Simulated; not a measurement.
Question: Valence configurations of Ra+ (all share [Rn]). All-electron calculation, scalar-relativistic Kohn-Sham, PBEsol, spin-polarised, spherical densities, finite nucleus; open shells are filled with parallel spins first (spin-orbit coupling, left out, can overturn this in heavy ions); Fermi nuclear charge, rms radius 5.7211 fm. Program: a radial shooting solver on a logarithmic mesh with Libxc functionals. Order these by energy: 7p1; 6d1; 7s1; 5f1; 5f0.5 7s0.5; 7s0.5 7p0.5.

Answer: From the lowest, in eV above it: 7s1 0.000; 7s0.5 7p0.5 1.572; 6d1 1.643; 5f0.5 7s0.5 2.773; 7p1 3.094; 5f1 5.524. NIST lists [Rn] 7s1 as the ground configuration; this level of theory agrees among the configurations tried. The energies are those of spherical high-spin densities, not of single terms.

Run times: 6 timed runs behind this took 0.32 to 0.43 s of wall time each (median 0.34 s), on one thread (processor not recorded).
